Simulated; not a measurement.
The numbers below are computed, except where a source is named.
Species: Am36+. Configuration: [Kr] 4d10 4f13. Code: a radial shooting solver on a logarithmic mesh with Libxc functionals. Model: scalar-relativistic Kohn-Sham, PBE, spin-unpolarised, spherical densities, point nucleus.

Normalised radial functions P(r) = r R(r), r in bohr:

| r | 3s | 4p | 5s |
|---|---|---|---|
| 0.0022 | 0.9498 | 0.0443 | 0.2917 |
| 0.002865 | 1.0517 | 0.0667 | 0.3226 |
| 0.003701 | 1.1268 | 0.0987 | 0.3450 |
| 0.004819 | 1.1570 | 0.1466 | 0.3531 |
| 0.006225 | 1.1114 | 0.2122 | 0.3373 |
| 0.008042 | 0.9581 | 0.3017 | 0.2878 |
| 0.01047 | 0.6521 | 0.4224 | 0.1905 |
| 0.01353 | 0.1929 | 0.5642 | 0.0460 |
| 0.01761 | -0.4282 | 0.7205 | -0.1469 |
| 0.02275 | -1.0845 | 0.8460 | -0.3458 |
| 0.02939 | -1.6151 | 0.8839 | -0.4952 |
| 0.03827 | -1.7600 | 0.7434 | -0.5065 |
| 0.04943 | -1.2617 | 0.3610 | -0.3010 |
| 0.06437 | -0.0374 | -0.2724 | 0.1263 |
| 0.08315 | 1.5043 | -0.9277 | 0.5746 |
| 0.1074 | 2.7203 | -1.2509 | 0.7309 |
| 0.1399 | 2.9845 | -0.8464 | 0.3103 |
| 0.1807 | 2.2546 | 0.2643 | -0.5031 |
| 0.2352 | 1.1470 | 1.5338 | -1.0338 |
| 0.3039 | 0.3887 | 2.0785 | -0.5760 |
| 0.3957 | 0.0751 | 1.6739 | 0.6825 |
| 0.5111 | 0.0081 | 0.8664 | 1.5927 |
| 0.6603 | 0.0004 | 0.2756 | 1.4633 |
| 0.8597 | 0.0000 | 0.0455 | 0.6980 |
| 1.111 | 0.0000 | 0.0037 | 0.1740 |
| 1.446 | 0.0000 | 0.0001 | 0.0182 |
| 1.868 | 0.0000 | 0.0000 | 0.0008 |

3s: eigenvalue -7235.9 eV, 2 radial nodes at r = 0.0148, 0.0648 bohr, <r> = 0.140 bohr, 90 % of the charge inside 0.206 bohr. 4p: eigenvalue -2301.6 eV, 2 radial nodes at r = 0.0580, 0.171 bohr, <r> = 0.322 bohr, 90 % of the charge inside 0.463 bohr. 5s (empty): eigenvalue -1348.7 eV, 4 radial nodes at r = 0.0145, 0.0601, 0.155, 0.346 bohr, <r> = 0.563 bohr, 90 % of the charge inside 0.783 bohr.

Cost: the calculation behind this needed 0.19 s (wall time) on one thread (processor not recorded).
